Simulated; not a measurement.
Ionisation ladder of lutetium, from Lu22+ to Lu43+. Each ion is in the ground configuration listed by NIST, and IE = E(next ion) - E(this ion). All-electron calculation, non-relativistic Kohn-Sham, PBE, spin-polarised, spherical densities, point nucleus; open shells are filled with parallel spins first (spin-orbit coupling, left out, can overturn this in heavy ions); relativity is left out, which matters for an element this heavy. Program: a radial shooting solver on a logarithmic mesh with Libxc functionals.

| species | configuration | E (hartree) | IE, Delta-SCF (eV) | -e(HOMO) (eV) | HOMO | <r> HOMO (bohr) | IE, NIST (eV) | kind | error (eV) |
|---|---|---|---|---|---|---|---|---|---|
| Lu22+ | [Kr] 4d10 4f3 | -13660.6480 | 630.99 | 608.89 | 4f up | 0.488 | 630 | theory | +1.0 |
| Lu23+ | [Kr] 4d10 4f2 | -13637.4594 | 675.90 | 653.27 | 4f up | 0.480 | 670 | theory | +5.9 |
| Lu24+ | [Kr] 4d10 4f1 | -13612.6207 | 721.81 | 698.69 | 4f up | 0.472 | 713 | theory | +8.8 |
| Lu25+ | [Kr] 4d10 | -13586.0946 | 948.83 | 926.31 | 4d | 0.483 | 941 | theory | +7.8 |
| Lu26+ | [Kr] 4d9 | -13551.2256 | 994.21 | 971.44 | 4d down | 0.479 | 985 | theory | +9.2 |
| Lu27+ | [Kr] 4d8 | -13514.6890 | 1040.0 | 1017.1 | 4d down | 0.475 | 1032 | theory | +8.0 |
| Lu28+ | [Kr] 4d7 | -13476.4682 | 1086.3 | 1063.1 | 4d down | 0.471 | 1081 | theory | +5.3 |
| Lu29+ | [Kr] 4d6 | -13436.5484 | 1132.8 | 1109.5 | 4d down | 0.467 | 1130 | theory | +2.8 |
| Lu30+ | [Kr] 4d5 | -13394.9171 | 1192.4 | 1168.3 | 4d up | 0.462 | 1178 | theory | +14.4 |
| Lu31+ | [Kr] 4d4 | -13351.0973 | 1241.0 | 1216.6 | 4d up | 0.458 | 1242 | theory | -1.0 |
| Lu32+ | [Kr] 4d3 | -13305.4916 | 1290.0 | 1265.4 | 4d up | 0.454 | 1292 | theory | -2.0 |
| Lu33+ | [Kr] 4d2 | -13258.0843 | 1339.4 | 1314.7 | 4d up | 0.451 | 1345 | theory | -5.6 |
| Lu34+ | [Kr] 4d1 | -13208.8615 | 1389.1 | 1364.2 | 4d up | 0.447 | 1395 | theory | -5.9 |
| Lu35+ | [Kr] | -13157.8115 | 1578.8 | 1554.5 | 4p | 0.454 | 1591 | theory | -12.2 |
| Lu36+ | [Ar] 3d10 4s2 4p5 | -13099.7911 | 1627.2 | 1603.1 | 4p down | 0.451 | 1641 | theory | -13.8 |
| Lu37+ | [Ar] 3d10 4s2 4p4 | -13039.9926 | 1675.1 | 1651.3 | 4p down | 0.449 | 1696 | theory | -20.9 |
| Lu38+ | [Ar] 3d10 4s2 4p3 | -12978.4336 | 1737.5 | 1712.5 | 4p up | 0.446 | 1747 | theory | -9.5 |
| Lu39+ | [Ar] 3d10 4s2 4p2 | -12914.5820 | 1787.2 | 1762.4 | 4p up | 0.443 | 1875 | theory | -87.8 |
| Lu40+ | [Ar] 3d10 4s2 4p1 | -12848.9047 | 1836.3 | 1811.9 | 4p up | 0.441 | 1933 | theory | -96.7 |
| Lu41+ | [Ar] 3d10 4s2 | -12781.4214 | 1963.0 | 1938.9 | 4s | 0.442 | 2067 | theory | -104.0 |
| Lu42+ | [Ar] 3d10 4s1 | -12709.2808 | 2017.5 | 1993.1 | 4s up | 0.440 | 2126 | semi-emp. | -108.0 |
| Lu43+ | [Ar] 3d10 | -12635.1404 | 3607.8 | 3549.1 | 3d | 0.188 | 3590 | theory | +17.8 |

Reference values: NIST Atomic Spectra Database (exp. = measured, semi-emp. = semi-empirical, theory = theoretical value adopted there). Errors are taken from the NIST values before rounding. The ionisation energy per charge of the ion left behind rises most, in proportion, at Lu43+ ([Ar] 3d10), from 46.918 to 81.997 eV. Relativity is left out here, which matters for elements this heavy. Open shells are spherical and high-spin; term and fine-structure splittings are not resolved.

Time and hardware: 23 timed runs behind this took 0.12 to 0.17 s of wall time each (median 0.15 s), on one thread (processor not recorded).
